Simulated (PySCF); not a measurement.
## C₅H₇F₂NOSi: full NMR table

* Formula: C5H7F2NOSi
* SMILES: N#C[Si@@H]1C[C@H](F)OC[C@@H]1F
* Point group of the computed structure: C1
* Degrees of unsaturation: 3
* Carbon signals: 5
* Proton signals: 7

Bonds (- single, = double, # triple, : aromatic): N1#C2, C2-Si3, Si3-C4, C4-C5, C5-F6, C5-O7, O7-C8, C8-C9, C9-F10, C9-Si3. Si3 carries H11; C4 carries H12, H13; C5 carries H14; C8 carries H15, H16; C9 carries H17. Stereochemistry as in N#C[Si@@H]1C[C@H](F)OC[C@@H]1F. H13, H15 are cis to C2 on the ring; H12, H16 are trans to C2 on the ring.

Level of theory: shieldings: GIAO KT2/pcSseg-1, coordinates at the PBE0-D3(BJ)/def2-SVP level, in PySCF 2.14 (gas phase, relativity neglected, one computed conformer).

Chemical shifts δ = σref − σ; 1H (σref 31.18), 13C (σref 183.22), 29Si (σref 361.05) against TMS; CFCl3 for 19F (σref 138.57); NH3 for 15N (σref 264.30); 17O (σref 330.66) vs H2O, all at this level.

| carbon | δC, type | δH (multiplicity) | HMBC from (2–3 bonds) | span of the C tensor (ppm) |
| --- | --- | --- | --- | --- |
| C2 | 109.2, C | – | H11, H17, H13, H12 | 317 |
| C4 | 20.7, CH2 | H12 0.89 (m); H13 1.55 (m) | H14, H11, H17 | 46 |
| C5 | 107.4, CH | 5.91 (m) | H11, H15, H16, H13, H12 | 49 |
| C8 | 61.7, CH2 | H15 4.61 (m); H16 4.06 (m) | H14, H11, H17 | 74 |
| C9 | 79.6, CH | 4.47 (m) | H11, H15, H16, H13, H12 | 103 |

Other nuclei:
```csv
atoms,nucleus,environment,δ (ppm),σ (ppm)
H11,1H,"hydrogen on a silicon bonded to 3 C, in a 6-membered ring",4.69,26.49
F6,19F,fluorine on an sp3 carbon,-159.2,297.8
F10,19F,fluorine on an sp3 carbon,-273.0,411.6
Si3,29Si,"silicon bonded to 3 C, H, in a 6-membered ring",-56.3,417.4
N1,15N,nitrile nitrogen,352.1,-87.8
O7,17O,ether oxygen,101.6,229.1
```

- Carbon types of the structure: 1 × C, 2 × CH, 2 × CH2, leaving 1 H on heteroatoms.
- δC 109.2: nitrile carbon; typical of a nitrile.
- δC 107.4: sp3 CH bonded to F and O; 2 electronegative neighbours deshield it.
- δC 79.6: sp3 CH bonded to F and Si; the inductive effect lowers its shielding.
- δC 61.7: sp3 CH2 bonded to O; deshielded by the electronegative neighbour.
- δH 4.61, 4.06: hydrogen on an sp3 CH2 bonded to O; its carbon carries O, which withdraws density.

Splittings by 19F in the carbon and heteronuclear signals aren't shown, as no couplings were computed. Shifts are as computed. Against solution values, carbons near 30 ppm lie about +2 ppm off and those near 130 ppm about -5 ppm. Of 1211 compounds with measured shifts, 218 miss one by over three times the rms of a fit or turn the order of signals round; such compounds aren't used in these exercises. Unscaled 19F shifts against computed CFCl3 carry errors that often reach 10 to 50 ppm. Experimental scales use liquid or dissolved standards, which lie at an offset from isolated NH3 (liquid NH3: subtract about 20 ppm) and H2O (liquid H2O: subtract about 36 ppm). Unscaled 15N shifts of sp2 nitrogen come out 20 to 40 ppm too high even then. Multiplicities follow the n + 1 count of equivalent neighbours, as no J values were calculated; m marks all less simple cases, F and P coupling included.

The KT2/pcSseg-1 NMR shielding run behind this (17 atoms in its input) took 89 s of wall time on one thread of Arm Neoverse N1, with a peak memory of 0.94 GiB. The host was shared with other jobs.
